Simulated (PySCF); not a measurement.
Order these species by their calculated properties.

Each SMILES stands for a single optimised conformer of the isolated species, non-relativistic unless stated; the electronic structure was computed with PySCF and density fitting.

The conformers computed, where there is a choice (atom-mapped SMILES and torsion angles):
- `[CH2:1]=[CH:2][C@@H:3]1[CH:4][C@H:5]1[CH3:6]`: C1–C2–C3–C4 -151°
- `[CH2:1][CH2:2][C@:3]12[CH2:4][C@H:5]1[CH2:6]2`: C1–C2–C3–C4 138°
- `[CH3:1][C:2](=[O:3])[N:4][CH:5]1[CH2:6][CH2:7]1`: C1–C2–N4–C5 151°, C2–N4–C5–C6 -50°
- `[CH3:1]/[CH:2]=[N:3]\[CH:4][CH2:5][CH:6]=[O:7]`: C2–N3–C4–C5 -159°, N3–C4–C5–C6 94°, C4–C5–C6–O7 95°
- `[H]/[C:1]=[C:2](\[CH3:3])[C:4](=[CH2:5])[CH3:6]`: C1–C2–C4–C5 180°

The conformers of `N[C@@H]1[CH]C(=O)CC1` [doublet state] and `N[C@H]1[CH]CC(=O)C1` [doublet state] aren't listed.

Question: Rank by smallest rotational constant, highest first (GFN2-xTB).
A. `[H]/[C]=C(\C)C(=C)C` [radical]
B. `CC(=O)[N]C1CC1` [radical]
C. `C/C=N\[CH]CC=O` [radical]
D. `[CH]1[C@@H](C=C)[C@@H]1C` [radical]
E. `[CH2]C[C@]12C[C@H]1C2` [radical]

Answer: E (2.537 GHz), A (2.100 GHz), D (1.857 GHz), B (1.644 GHz), C (1.206 GHz).

Question: By how much do the two ends of that ranking differ?

Answer: By 1.331 GHz, between `[CH2]C[C@]12C[C@H]1C2` [doublet state] and `C/C=N\[CH]CC=O` [doublet state].

Question: Rank by isotropic g value, lowest first (unrestricted B3LYP/pcH-1, mean-field spin–orbit at GFN2-xTB geometries).
A. `N[C@@H]1[CH]C(=O)CC1` [radical]
B. `N[C@H]1[CH]CC(=O)C1` [radical]
C. `C([N]C1CC1)(C)=O` [radical]
D. `C=C[C@@H]1[CH][C@H]1C` [radical]

Answer: B (2.00253), D (2.00266), A (2.00508), C (2.00524).

Time and hardware: 7 timed runs behind this (inputs of 15 atoms) needed 38 to 62 s of wall time each (median 46 s), on one thread of various Arm Neoverse and Intel Xeon processors. The hosts were shared, so the times are rough.
